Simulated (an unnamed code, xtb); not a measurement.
Final energies of H5O7Si2 (drawn as [O][Si](O)(O)O[Si](O)(O)O), multiplicity 2 in kcal/mol relative to the start "torsions set: Si2-O5-Si6-O7 = 60 deg, O3-Si2-O5-Si6 = 60 deg", each level at its own relaxed geometry (xtb for GFN2-xTB, else the unnamed code in def2-SVP; the unnamed code runs unrestricted). A star marks a level that ends at another structure (bonds, symmetry or shape) than B3LYP (VWN5). A few starts can't show that the lowest structure is among them.

GFN2-xTB has no spin polarisation.

B3LYP (VWN5) and PBE each started from the stationary point reached with GFN2-xTB, so their ends depend on it, though some runs moved on to another conformer.

The structure taken as zero, at B3LYP (VWN5)/def2-SVP:

```xyz
14

O     -0.4796     0.3346     2.1972
Si     0.8806    -0.2402     1.3877
O      0.8374    -1.8543     1.0857
O      2.2482     0.1270     2.2069
O      0.6822     0.6368    -0.0091
Si    -0.5945     0.5064    -1.0651
O     -1.9284     1.2390    -0.4344
O     -0.2879     1.1533    -2.5399
O     -0.7512    -1.1445    -1.2343
H      0.2706    -2.0695     0.3229
H      2.9994    -0.4659     2.0838
H     -2.0256     1.1462     0.5255
H     -0.4603     2.0968    -2.6456
H     -1.3914    -1.4659    -1.8812
```
Charge 0, spin multiplicity 2.

Some of these ends are very flat (a mode under 20 cm⁻¹), so their symmetry is not resolved and earns no star.

```csv
start,ends at B3LYP (VWN5) as,GFN2-xTB,PBE,B3LYP (VWN5)
reference geometry (rough xTB geometry),same bonds (C1); against the zero: sorted bond angles differing by up to 10°; O–Si–O–Si torsions 9/29/85/115/128/152° against 46/56/63/75/163/180°,0.5*,2.1,1.3
"torsions set: Si2-O5-Si6-O7 = 60 deg, O3-Si2-O5-Si6 = 60 deg",same bonds (C1),0.0,0.0,0.0
"torsions set: Si2-O5-Si6-O7 = 90 deg, O3-Si2-O5-Si6 = -60 deg",same bonds (C1); against the zero: sorted bond angles differing by up to 11°; O–Si–O–Si torsions 10/26/98/110/133/145° against 46/56/63/75/163/180°,0.4*,2.0*,0.4
```

The O–Si lengths below cover only some of the bonds; the longest are left out.

* reference geometry (rough xTB geometry), GFN2-xTB: same bonds (C1); against B3LYP (VWN5): O–Si 1.58/1.61/1.62 against 1.64/1.65 Å; sorted bond angles differing by up to 10°; O–Si–O–Si torsions 49/57/61/75/171/175° against 9/29/85/115/128/152°, another conformer.
* torsions set: Si2-O5-Si6-O7 = 90 deg, O3-Si2-O5-Si6 = -60 deg, GFN2-xTB: same bonds (C1); against B3LYP (VWN5): O–Si 1.58/1.61/1.62 against 1.63/1.65/1.66 Å; sorted bond angles differing by up to 12°; O–Si–O–Si torsions 53/58/66/68/170/176° against 10/26/98/110/133/145°, another conformer.
* torsions set: Si2-O5-Si6-O7 = 90 deg, O3-Si2-O5-Si6 = -60 deg, PBE: same bonds (C1); against B3LYP (VWN5): O–Si 1.65/1.66/1.67 against 1.63/1.65/1.66 Å; sorted bond angles differing by up to 14°; O–Si–O–Si torsions 48/58/67/70/166/175° against 10/26/98/110/133/145°, another conformer.

torsions set: Si2-O5-Si6-O7 = 90 deg, O3-Si2-O5-Si6 = -60 deg at B3LYP (VWN5): On the way the run lingered on a plateau 2.39 kcal/mol above its end.
